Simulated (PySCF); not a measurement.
Ga(F)2(OH)(OH2) (F2GaH3O2), SMILES O.[OH][Ga]([F])[F] (of its parts, which are bonded in the computed structure), neutral, multiplicity 1. Atoms are numbered in the order given.

```xyz
8

Ga     0.1689    -0.0648    -0.1258
F      0.9719     1.4431     0.2956
F      0.9911    -1.5388     0.3324
O     -1.0112    -0.0706    -1.4680
H     -0.9314    -0.8127    -2.0744
O     -1.3297     0.3277     1.2294
H     -2.1031     0.4157     0.6486
H     -1.1402     1.2108     1.5821
```

Geometry: PBE0-D3(BJ)/def2-SVP. The structure was generated by enumeration; whether it is a known compound was not checked. The values are those of a single conformer.

Method: ωB97X/def2-TZVP (PySCF).

ESP charges are fitted to the potential on shells at 1.4 to 2.0 van der Waals radii. Atomic charges (e):

```csv
atom,ESP fit,meta-Löwdin,IAO,Löwdin,Mulliken
Ga1,1.13,1.24,1.34,-0.10,0.82
F2,-0.46,-0.54,-0.56,-0.14,-0.41
F3,-0.46,-0.52,-0.54,-0.12,-0.39
O4,-0.84,-0.76,-0.81,-0.22,-0.61
H5,0.42,0.35,0.36,0.17,0.33
O6,-0.65,-0.55,-0.59,-0.01,-0.51
H7,0.43,0.39,0.40,0.21,0.38
H8,0.44,0.38,0.40,0.21,0.38
```
